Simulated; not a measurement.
Start from `CCC[SiH3]` and change one atom or group to get `CCC[SiH2]S`.

PBE0-D4/def2-TZVP geometries, multiplicity 1. Each molecule was computed in one conformer, which needn't be the lowest.

| property | `CCC[SiH3]` |
| --- | --- |
| size of the dipole moment (PBE/def2-TZVPP) / D | 0.95 |
| HOMO–LUMO gap (ωB97M-V/def2-TZVPP) / eV | 12.92 |
| HOMO–LUMO gap (PBE0/def2-TZVPP) / eV | 9.21 |
| size of the dipole moment (B3LYP/def2-TZVPP) / D | 0.89 |
| LUMO energy (PBE0/def2-TZVPP) / eV | 0.72 |
| LUMO energy (B3LYP/def2-TZVPP) / eV | 0.46 |

(1) What does the change do to each property? (Estimate.)

## Answers

(1) The calculation gave: 
| property | `CCC[SiH2]S` | shift |
| --- | --- | --- |
| size of the dipole moment (PBE/def2-TZVPP) / D | 1.74 | 0.79 |
| HOMO–LUMO gap (ωB97M-V/def2-TZVPP) / eV | 11.53 | -1.39 |
| HOMO–LUMO gap (PBE0/def2-TZVPP) / eV | 7.66 | -1.55 |
| size of the dipole moment (B3LYP/def2-TZVPP) / D | 1.74 | 0.85 |
| LUMO energy (PBE0/def2-TZVPP) / eV | 0.39 | -0.33 |
| LUMO energy (B3LYP/def2-TZVPP) / eV | 0.11 | -0.35 |

With PBE0 the HOMO rises by 1.21 eV and the LUMO falls by 0.33 eV, so the gap narrows by about 1.54 eV. PBE moves the HOMO by 1.16 eV and ωB97M-V by 1.25 eV. Dipoles are sizes alone; their direction can turn.

Positive LUMOs are unbound, so they and the gaps depend on the basis.

B3LYP here is the variant with VWN-RPA as its local correlation; programs differ in this.

Wall times of runs on species here (14 to 15 atoms): PBE0-D4/def2-TZVPP single point (2 runs), 2 to 3.2 s each on 2 to 4 threads, plus one NVIDIA H100 GPU for one of the runs; PBE0-D4/def2-TZVP vibrational analysis, 3 min on 4 threads. They ran on AMD EPYC 7R13 or Arm Neoverse V1. The hosts and some GPUs were shared, so the times are rough. The program was a development build.
